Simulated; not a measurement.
Reactions of C2H10B2Si (`BC(C)B[SiH3]`).

Isolated molecules relaxed with PBE0-D4/def2-TZVP; ΔE leaves out vibrations. CCSD(T)/CBS adds triple-zeta CCSD(T) − MP2 to the extrapolated MP2 energy (def2 sets, frozen cores). This one scheme is used for every species. DFT in def2-TZVPP. For As, Br, Ge outer-core shells are correlated without core-valence functions, which leaves a few kJ/mol of doubt a bond. Scalar relativity is left out up to krypton. One conformer a species, not always the lowest. Close contacts that the SMILES don't draw, and that count in the energies: Cl···B 2.22 Å in `B[SiH2]CCl`; H···B 1.28 Å in `B[SiH2]CB[SiH3]`; Cl···B 2.13 Å in `BC(C)Cl`.

```json
{"reaction": "`BC(C)B[SiH3]` + `C[B](Cl)[GeH3]` → `CB(Cl)B[SiH3]` + `B[CH](C)[GeH3]`", "B2PLYP (kJ/mol)": "7", "CCSD(T)/CBS(def2) (kJ/mol)": "7"}
{"reaction": "`BC(C)B[SiH3]` + `BN(C)C` → `CN(C)B[SiH3]` + `BC(B)C`", "B2PLYP (kJ/mol)": "2", "CCSD(T)/CBS(def2) (kJ/mol)": "2"}
{"reaction": "`BC(C)B[SiH3]` + `B[SiH2]CS` → `B[SiH2]CS[SiH3]` + `BC(B)C`", "B2PLYP (kJ/mol)": "-70", "CCSD(T)/CBS(def2) (kJ/mol)": "-70"}
{"reaction": "`BC(C)B[SiH3]` + `O[AsH2]` → `[SiH3]O[AsH2]` + `BC(B)C`", "B2PLYP (kJ/mol)": "-114", "CCSD(T)/CBS(def2) (kJ/mol)": "-107"}
{"reaction": "`BC(C)B[SiH3]` + `B[SiH2]CCl` → `B[SiH2]CB[SiH3]` + `BC(C)Cl`", "B2PLYP (kJ/mol)": "-71", "CCSD(T)/CBS(def2) (kJ/mol)": "-80"}
{"reaction": "`BC(C)B[SiH3]` + `CO[SiH2]S` → `COB[SiH3]` + `BC(C)[SiH2]S`", "B2PLYP (kJ/mol)": "-46", "CCSD(T)/CBS(def2) (kJ/mol)": "-44"}
{"reaction": "`BC(C)B[SiH3]` + `OP[SiH3]` → `BC(B)C` + `OP([SiH3])[SiH3]`", "B2PLYP (kJ/mol)": "-34", "CCSD(T)/CBS(def2) (kJ/mol)": "-34"}
{"reaction": "`BC(C)B[SiH3]` + `N=C(N)O` → `N/C(O)=N\\[SiH3]` + `BC(B)C`", "B2PLYP (kJ/mol)": "-87", "CCSD(T)/CBS(def2) (kJ/mol)": "-80"}
{"reaction": "`BC(C)B[SiH3]` + `[OH][Al]([Cl])[Br]` → `[SiH3][O][Al]([Cl])[Br]` + `BC(B)C`", "B2PLYP (kJ/mol)": "-129", "CCSD(T)/CBS(def2) (kJ/mol)": "-122"}
{"reaction": "`BC(C)B[SiH3]` + `NBF` → `FBN[SiH3]` + `BC(B)C`", "B2PLYP (kJ/mol)": "-61", "CCSD(T)/CBS(def2) (kJ/mol)": "-57"}
```

Largest T1 diagnostic: 0.014, for `COB[SiH3]`.

Wall-clock times of runs on species here (5 to 15 atoms): PBE0-D4/def2-TZVPP single point (25 runs), 0.45 to 6 s each on 2 to 4 threads; PBE0-D4/def2-TZVP relaxation (25 runs), 3 s to 1.7 min each on 2 to 4 threads, plus one NVIDIA H100 GPU for one of the runs; PBE0-D4/def2-TZVP vibrational analysis (18 runs), 11 s to 5 min each on 2 to 4 threads, plus one NVIDIA H100 GPU for one of the runs; CCSD(T)/def2-TZVPP single point (25 runs), 2 s to 13 min each on 2 to 4 threads, plus one NVIDIA H100 GPU for one of the runs. They ran on various AMD EPYC, Arm Neoverse and Intel Xeon processors (where recorded). Some hosts and some GPUs were shared, so the times are rough. The program was a development build.
